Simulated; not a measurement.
The numbers below are computed, except where a source is named.
Problem. Ionisation of At, [Hg] 6p5, to At+, [Hg] 6p4, under several functionals. Scalar-relativistic Kohn-Sham, spin-polarised, spherical densities, finite nucleus; open shells are filled with parallel spins first (spin-orbit coupling, left out, can overturn this in heavy ions); a radial shooting solver on a logarithmic mesh with Libxc functionals. Known Delta-SCF values: RPBE 9.857 eV; exchange-only B88 8.940 eV. What does MS2 meta-GGA give, and what is its highest occupied eigenvalue?

Solution. 9.911 eV by Delta-SCF; the 6p eigenvalue is -6.347 eV. NIST: 9.318 eV (measured).

Cost: 22 timed runs behind this took 0.26 to 0.33 s of wall time each (median 0.32 s), on one thread (processor not recorded).
